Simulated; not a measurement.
Initial-state core-level shifts of neutral lawrencium when its valence configuration changes from [Rn] 5f14 7s2 7p1. Method: scalar-relativistic Kohn-Sham, PBEsol, spin-polarised, spherical densities, point nucleus; open shells are filled with parallel spins first (spin-orbit coupling, left out, can overturn this in heavy ions); computed with a radial shooting solver on a logarithmic mesh with Libxc functionals. Shifts are changes of the shell-averaged eigenvalues in eV (positive: less bound).

5f13.5 7s2 7p1.5: 2s -4.728; 3p -4.895; 4p -4.859; 4d -4.859
5f14 6d1 7s2: 2s +2.638; 3p +2.618; 4p +2.622; 4d +2.623
5f14 7p3: 2s -3.355; 3p -3.337; 4p -3.346; 4d -3.345
5f12 6d2 7s2 7p1: 2s -12.953; 3p -13.778; 4p -13.578; 4d -13.571
5f14 7s1.5 7p1.5: 2s -0.841; 3p -0.837; 4p -0.839; 4d -0.839
5f14 6d0.5 7s1.5 7p1: 2s +0.510; 3p +0.502; 4p +0.502; 4d +0.503
5f13 7s2 7p2: 2s -9.576; 3p -9.923; 4p -9.841; 4d -9.840
5f14 6d1 7s1 7p1: 2s +1.023; 3p +1.008; 4p +1.008; 4d +1.009
5f14 6d1 7s1.5 7p0.5: 2s +1.776; 3p +1.759; 4p +1.760; 4d +1.761

Time and hardware: 10 timed runs behind this needed 0.26 to 0.3 s of wall time each (median 0.28 s), on one thread (processor not recorded).
